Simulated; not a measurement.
The numbers below are computed, except where a source is named.
Excited configurations of the americium ion Am3+: one electron is placed in a higher orbital outside [Rn] 5f5. The ground configuration is [Rn] 5f6. Level of theory: Dirac Kohn-Sham, PBE, spin-unpolarised, spherical densities, finite nucleus; open shells fill j = l - 1/2 first; Fermi nuclear charge, rms radius 5.9048 fm (a radial shooting solver on a logarithmic mesh with Libxc functionals). Excitation = E - E(ground); binding = E(ion) - E, where the ion is the core of charge +4; n* = 4/sqrt(2 binding) in atomic units, and the quantum defect is n - n*.

6d3/2: excitation (eV) 7.498; binding (eV) 29.634; n* 2.710; quantum defect 3.290
6f5/2: excitation (eV) 23.419; binding (eV) 13.713; n* 3.984; quantum defect 2.016
7s1/2: excitation (eV) 8.849; binding (eV) 28.283; n* 2.774; quantum defect 4.226
7p1/2: excitation (eV) 13.964; binding (eV) 23.168; n* 3.065; quantum defect 3.935
7d3/2: excitation (eV) 22.306; binding (eV) 14.826; n* 3.832; quantum defect 3.168
7f5/2: excitation (eV) 28.105; binding (eV) 9.027; n* 4.911; quantum defect 2.089

The Delta-SCF ionisation energy is 37.132 eV (NIST Atomic Spectra Database: 36.8 eV, semi-empirical). Self-interaction in the functional shifts the binding energies and quantum defects, so they are the method's values and not measured ones. Spin polarisation and multiplet splitting are left out, so open shells lie too high by an amount that depends on their filling.

Beside tabulated values, note that spin-unpolarised runs miss the spin-polarisation part of the exchange energy of open shells.

Time and hardware: 8 timed runs behind this took 0.18 to 0.21 s of wall time each (median 0.19 s), on one thread (processor not recorded).
